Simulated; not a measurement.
Reaction (ligand exchange at a B–C bond): `NB(N)CO` + NH₃ → `NB(N)N` + CH₃OH

Computed with an electronic-structure code on PBE0-D4/def2-TZVP structures; ΔE is electronic, products minus reactants. CCSD(T)/CBS is the MP2 limit (def2-TZVPP, def2-QZVPP) plus CCSD(T) − MP2 in def2-TZVPP, frozen cores. This one scheme is used for every species. Functionals use def2-TZVPP. Each species was taken in one conformer, which may not be the lowest.

```
  species  CAM-B3LYP energy (Eh)
`NB(N)CO`             -251.98198
      NH₃              -56.55755
 `NB(N)N`             -192.84238
    CH₃OH             -115.72462
```

Task: Work out ΔE.

Result: ΔE = (-192.84238) + (-115.72462) − (-251.98198) − (-56.55755) = -0.02747 Eh = -17.2 kcal/mol. CCSD(T)/CBS gives -15.8 kcal/mol.

Largest T1 diagnostic among the species: 0.011.

The D4 term adds +0.8 kcal/mol with B3LYP and +0.5 kcal/mol with PBE0; it sums over pairs of atoms, weighted by their polarisabilities, and B3LYP, whose exchange is more repulsive, gets the larger term. From r2SCAN to r2SCAN0 (25 % exact exchange), in def2-TZVPP and without D4, ΔE moves by −0.9 kcal/mol. In def2-TZVPP, CCSD(T) changes the Hartree–Fock value by +4.9 kcal/mol (the triples alone add +0.7 kcal/mol) and MP2 changes it by +4.4 kcal/mol.

B3LYP here is the variant with VWN-RPA as its local correlation; programs differ in this.

Wall-clock times of runs on species here (4 to 12 atoms): PBE0-D4/def2-TZVPP single point (4 runs), 0.46 to 4.3 s each; PBE0-D4/def2-TZVP vibrational analysis (3 runs), 7.5 s to 2.3 min each. They ran on 2 to 4 threads of AMD EPYC 7R13 or Arm Neoverse V1 (where recorded). Some hosts were shared, and the program was a development build.
